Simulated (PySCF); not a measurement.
Isomers of C6H8O2S, mass 144.025 u with the commonest isotopes. Theory: PBE0/pcSseg-1 in PySCF (dipole) on a GFN2-xTB geometry, gas phase. One conformer each, none proved a minimum here; rigid rotors.

Question: Order these by radius of gyration √(Σ m r²/M), largest first.
A. `[CH:1]#[C:2][C@H:3]1[CH2:4][CH2:5][S:6](=[O:7])(=[O:8])[CH2:9]1` with C2–C3–C4–C5 67°, C3–C4–C5–S6 42°, C4–C5–S6–O7 -135°, C5–S6–C9–C3 -9°
B. `[O:1]=[CH:2][O:3]/[CH:4]=[C:5]1/[CH2:6][CH2:7][CH2:8][S:9]1` with O1–C2–O3–C4 0°, C2–O3–C4–C5 179°, C4–C5–C6–C7 154°, C5–C6–C7–C8 43°, C6–C7–C8–S9 -42°, C7–C8–S9–C5 24°
C. `[CH3:1][O:2][CH2:3][c:4]1[cH:5][cH:6][c:7]([OH:8])[s:9]1` with C1–O2–C3–C4 66°, O2–C3–C4–C5 57°, C6–C7–O8–H 180°
D. `[CH3:1][C@@:2]1([C:3](=[O:4])[OH:5])[CH2:6][CH2:7][C:8]1=[S:9]` with C1–C2–C3–O4 142°, C2–C3–O5–H -177°
E. `[CH3:1][S:2](=[O:3])(=[O:4])[C:5]1=[CH:6][CH2:7][CH:8]=[CH:9]1` with C1–S2–C5–C6 -104°
F. `[CH3:1][CH2:2][C:3]1=[CH:4][S:5](=[O:6])(=[O:7])[CH:8]=[CH:9]1` with C1–C2–C3–C4 107°

Answer: B (2.403 Å), C (2.230 Å), F (2.135 Å), E (2.063 Å), D (2.008 Å), A (1.947 Å).

Question: Order these by dipole moment, smallest first.
A. `[CH3:1][S:2](=[O:3])(=[O:4])[C:5]1=[CH:6][CH2:7][CH:8]=[CH:9]1` with C1–S2–C5–C6 -104°
B. `[O:1]=[CH:2][O:3]/[CH:4]=[C:5]1/[CH2:6][CH2:7][CH2:8][S:9]1` with O1–C2–O3–C4 0°, C2–O3–C4–C5 179°, C4–C5–C6–C7 154°, C5–C6–C7–C8 43°, C6–C7–C8–S9 -42°, C7–C8–S9–C5 24°
C. `[CH3:1][CH2:2][C:3]1=[CH:4][S:5](=[O:6])(=[O:7])[CH:8]=[CH:9]1` with C1–C2–C3–C4 107°
D. `[CH:1]#[C:2][C@H:3]1[CH2:4][CH2:5][S:6](=[O:7])(=[O:8])[CH2:9]1` with C2–C3–C4–C5 67°, C3–C4–C5–S6 42°, C4–C5–S6–O7 -135°, C5–S6–C9–C3 -9°
E. `[CH3:1][C@@:2]1([C:3](=[O:4])[OH:5])[CH2:6][CH2:7][C:8]1=[S:9]` with C1–C2–C3–O4 142°, C2–C3–O5–H -177°

Answer: E (1.80 D), B (3.41 D), D (5.00 D), A (5.38 D), C (5.68 D).

Question: Order these by out-of-plane moment Σ m c² = (Ia + Ib − Ic)/2, largest first.
A. `[CH3:1][O:2][CH2:3][c:4]1[cH:5][cH:6][c:7]([OH:8])[s:9]1` with C1–O2–C3–C4 66°, O2–C3–C4–C5 57°, C6–C7–O8–H 180°
B. `[O:1]=[CH:2][O:3]/[CH:4]=[C:5]1/[CH2:6][CH2:7][CH2:8][S:9]1` with O1–C2–O3–C4 0°, C2–O3–C4–C5 179°, C4–C5–C6–C7 154°, C5–C6–C7–C8 43°, C6–C7–C8–S9 -42°, C7–C8–S9–C5 24°
C. `[CH3:1][CH2:2][C:3]1=[CH:4][S:5](=[O:6])(=[O:7])[CH:8]=[CH:9]1` with C1–C2–C3–C4 107°
D. `[CH3:1][S:2](=[O:3])(=[O:4])[C:5]1=[CH:6][CH2:7][CH:8]=[CH:9]1` with C1–S2–C5–C6 -104°
E. `[CH3:1][C@@:2]1([C:3](=[O:4])[OH:5])[CH2:6][CH2:7][C:8]1=[S:9]` with C1–C2–C3–O4 142°, C2–C3–O5–H -177°
F. `[CH:1]#[C:2][C@H:3]1[CH2:4][CH2:5][S:6](=[O:7])(=[O:8])[CH2:9]1` with C2–C3–C4–C5 67°, C3–C4–C5–S6 42°, C4–C5–S6–O7 -135°, C5–S6–C9–C3 -9°

Answer: E (103.37 u·Å²), F (73.44 u·Å²), C (66.82 u·Å²), D (61.23 u·Å²), A (52.60 u·Å²), B (8.55 u·Å²).

| SMILES | point group | Ia (u·Å²) | Ib (u·Å²) | Ic (u·Å²) | κ | μa (D) | μb (D) | μc (D) |
| --- | --- | --- | --- | --- | --- | --- | --- | --- |
| CS(=O)(=O)C1=CCC=C1 | C1 | 170.78 | 503.44 | 551.75 | -0.91 | 4.01 | 0.51 | 3.55 |
| C[C@@]1(C(=O)O)CCC1=S | C1 | 283.34 | 400.64 | 477.24 | -0.44 | 0.88 | 0.76 | 1.37 |
| C#C[C@H]1CCS(=O)(=O)C1 | C1 | 197.84 | 421.40 | 472.36 | -0.83 | 4.14 | 2.80 | 0.12 |
| COCc1ccc(O)s1 | C1 | 155.75 | 612.97 | 663.54 | -0.95 | 0.69 | 1.62 | 0.31 |
| O=CO/C=C1/CCCS1 | C1 | 131.74 | 708.45 | 823.10 | -0.94 | 3.38 | 0.44 | 0.10 |
| CCC1=CS(=O)(=O)C=C1 | C1 | 150.28 | 573.02 | 589.67 | -0.98 | 5.49 | 1.41 | 0.43 |

Time and hardware: 6 timed runs behind this (PBE0/pcSseg-1 NMR shielding; inputs of 17 atoms) took 26 s to 2.3 min of wall time each (median 41 s), on one thread of Arm Neoverse V1 or Intel Xeon at 2.5 GHz (where recorded). Some hosts were shared with other jobs.
